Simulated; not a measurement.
Ionisation ladder of magnesium, from Mg I to Mg XII. Each ion is in the ground configuration listed by NIST, and IE = E(next ion) - E(this ion), with E = 0 for the bare nucleus. Method: scalar-relativistic Kohn-Sham, LDA (Slater exchange, VWN5 correlation), spin-polarised, spherical densities, finite nucleus; open shells are filled with parallel spins first; Fermi nuclear charge, rms radius 3.057 fm; computed with a radial shooting solver on a logarithmic mesh with Libxc functionals.

| species | configuration | IE, Delta-SCF (eV) | <r> HOMO (bohr) | IE, NIST (eV) | kind | error (eV) |
|---|---|---|---|---|---|---|
| Mg I | [Ne] 3s2 | 7.733 | 3.13 | 7.646 | exp. | +0.086 |
| Mg II | [Ne] 3s1 | 15.377 | 2.75 | 15.035 | exp. | +0.341 |
| Mg III | [Ne] | 80.622 | 0.684 | 80.144 | exp. | +0.478 |
| Mg IV | [He] 2s2 2p5 | 109.84 | 0.645 | 109.27 | semi-emp. | +0.6 |
| Mg V | [He] 2s2 2p4 | 141.01 | 0.613 | 141.33 | semi-emp. | -0.3 |
| Mg VI | [He] 2s2 2p3 | 187.29 | 0.569 | 186.8 | semi-emp. | +0.5 |
| Mg VII | [He] 2s2 2p2 | 225.89 | 0.544 | 225.0 | semi-emp. | +0.9 |
| Mg VIII | [He] 2s2 2p1 | 265.95 | 0.522 | 265.92 | semi-emp. | 0.0 |
| Mg IX | [He] 2s2 | 324.97 | 0.573 | 327.99 | semi-emp. | -3.0 |
| Mg X | [He] 2s1 | 366.79 | 0.558 | 367.49 | theory | -0.7 |
| Mg XI | [He] | 1752.2 | 0.129 | 1761.8 | theory | -9.6 |
| Mg XII | 1s1 | 1949.9 | 0.125 | 1962.7 | theory | -12.8 |

Reference values: NIST Atomic Spectra Database (exp. = measured, semi-emp. = semi-empirical, theory = theoretical value adopted there). The ionisation energy per charge of the ion left behind rises most, in proportion, at Mg XI ([He]), from 36.679 to 159.29 eV. Against the entries that are not theoretical the mean signed error is +0.5 % and the largest +2.3 %. Open shells are spherical and high-spin; term and fine-structure splittings are not resolved.

Timing: 12 timed runs behind this took 0.02 to 0.13 s of wall time each (median 0.08 s), on one thread (processor not recorded).
